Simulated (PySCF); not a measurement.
Job file and geometry (Å, from GFN2-xTB) of an NMR shielding run on `InChI=1S/C5H10FPSi/c1-4-2-5(6)8(7)3-4/h2,4,8H,3,7H2,1H3/t4-,8-/m1/s1`, GIAO PBE0/pcSseg-1 NMR shielding, non-relativistic, gas phase (PySCF); density fitting, a coarse starting grid and PySCF grid level 2 are the driver's defaults:

```
$ OMP_NUM_THREADS=1 python probes_run.py task.json out

{"job": {"kind": "nmr", "xc": "PBE0", "basis": "pcSseg-1"}, "charge": 0, "multiplicity": 1}
C     -1.641979     0.943515     0.794199
C     -1.300432    -0.445984     0.246911
C     -0.364629    -1.120750     1.204577
C      0.918333    -1.141692     0.872303
F      1.865110    -1.664538     1.684092
Si     1.253070    -0.372923    -0.820090
P      2.108379     1.694371    -0.633257
C     -0.629070    -0.334557    -1.133696
H     -2.056382     0.871160     1.797395
H     -2.371537     1.436723     0.155784
H     -0.740597     1.552685     0.834215
H     -2.228720    -1.023615     0.173435
H     -0.750572    -1.504786     2.137046
H      1.982076    -1.296337    -1.702976
H      3.368870     1.262760    -0.255810
H      2.473548     1.788047    -1.967028
H     -0.913060    -1.190809    -1.743841
H     -0.981167     0.553047    -1.654918
```

Question: What does the program print?

Answer: 
```
coarse grid: 15968 points
cycle   1  E = -926.4665614087  dE =  9.011e-01  |g| = 5.294e-01  |ddm| = 3.840e+00
cycle   2  E = -926.4365558790  dE =  3.001e-02  |g| = 6.603e-01  |ddm| = 9.677e-01
cycle   3  E = -926.5258736043  dE = -8.932e-02  |g| = 8.283e-02  |ddm| = 5.802e-01
cycle   4  E = -926.5271573066  dE = -1.284e-03  |g| = 4.620e-02  |ddm| = 1.182e-01
cycle   5  E = -926.5276589595  dE = -5.017e-04  |g| = 9.271e-03  |ddm| = 4.300e-02
cycle   6  E = -926.5276733339  dE = -1.437e-05  |g| = 4.129e-03  |ddm| = 1.094e-02
cycle   7  E = -926.5276769650  dE = -3.631e-06  |g| = 7.298e-04  |ddm| = 4.344e-03
final grid: 145216 points
cycle   8  E = -926.5823798232  dE = -4.049e-05  |g| = 9.148e-03  |ddm| = 3.747e-02
cycle   9  E = -926.5823602888  dE =  1.953e-05  |g| = 1.323e-02  |ddm| = 2.041e-02
cycle  10  E = -926.5824000516  dE = -3.976e-05  |g| = 1.439e-03  |ddm| = 1.247e-02
cycle  11  E = -926.5824004404  dE = -3.888e-07  |g| = 3.430e-04  |ddm| = 1.541e-03
cycle  12  E = -926.5824004621  dE = -2.170e-08  |g| = 1.403e-04  |ddm| = 3.974e-04
cycle  13  E = -926.5824004666  dE = -4.555e-09  |g| = 3.566e-05  |ddm| = 1.453e-04
cycle  14  E = -926.5824004669  dE = -2.869e-10  |g| = 9.098e-06  |ddm| = 4.153e-05
converged SCF energy = -926.5824004669

GIAO shielding tensors (ppm)
atom      isotropic    diamagn.    paramagn.     s11        s22        s33       span
  0 C      158.546     248.897     -90.351    146.450    147.906    181.282     34.831
  1 C      149.206     248.406     -99.201    139.930    149.467    158.220     18.290
  2 C       44.946     258.242    -213.295    -61.897     59.518    137.217    199.114
  3 C        8.807     257.313    -248.507    -79.954     47.583     58.791    138.745
  4 F      302.456     473.424    -170.967    185.646    278.585    443.139    257.493
  5 Si     374.161     880.268    -506.107    352.986    363.635    405.862     52.876
  6 P      614.737     966.708    -351.971    569.527    615.192    659.493     89.966
  7 C      165.464     252.316     -86.852    148.154    160.213    188.024     39.870
  8 H       30.476      30.227       0.249     26.226     27.867     37.336     11.110
  9 H       30.407      30.403       0.004     26.555     27.477     37.187     10.632
 10 H       30.357      30.742      -0.385     25.174     31.536     34.362      9.188
 11 H       28.887      31.951      -3.064     24.761     26.367     35.534     10.772
 12 H       25.338      31.841      -6.503     23.559     25.171     27.284      3.725
 13 H       26.419      28.901      -2.482     22.402     24.432     32.423     10.022
 14 H       30.154      28.619       1.535     24.463     27.285     38.715     14.252
 15 H       30.430      28.755       1.675     25.172     27.051     39.066     13.894
 16 H       30.106      31.438      -1.332     25.027     27.855     37.435     12.408
 17 H       31.021      32.409      -1.389     27.685     29.272     36.105      8.420
```

Question: Turn these shieldings into chemical shifts. Shifts are taken against calculated references (same method and geometry level): TMS for 13C (σ = 186.93 ppm), 29Si (σ = 349.16 ppm), 1H (σ = 31.72 ppm); CFCl3 for 19F (σ = 170.95 ppm); 31P (σ = 318.38 ppm) against H3PO4.

Answer: Averaging equivalent atoms: C 3: 178.1; C 2: 142.0; C 1: 37.7; C 0: 28.4; C 7: 21.5; F 4: -131.5; Si 5: -25.0; P 6: -296.4; H 12: 6.38; H 13: 5.30; H 11: 2.83; H 16: 1.61; H 14/15: 1.42; H 8/9/10: 1.30; H 17: 0.70 ppm. Unscaled 19F shifts against computed CFCl3 carry errors that often reach 10 to 50 ppm. Experimental scales use liquid or dissolved standards, which lie at an offset from isolated H3PO4.

Size and cost of the density-fitted run: 200 basis functions, 41 s wall time on 1 thread of an Arm Neoverse V1, shared host; peak memory 0.91 GiB.
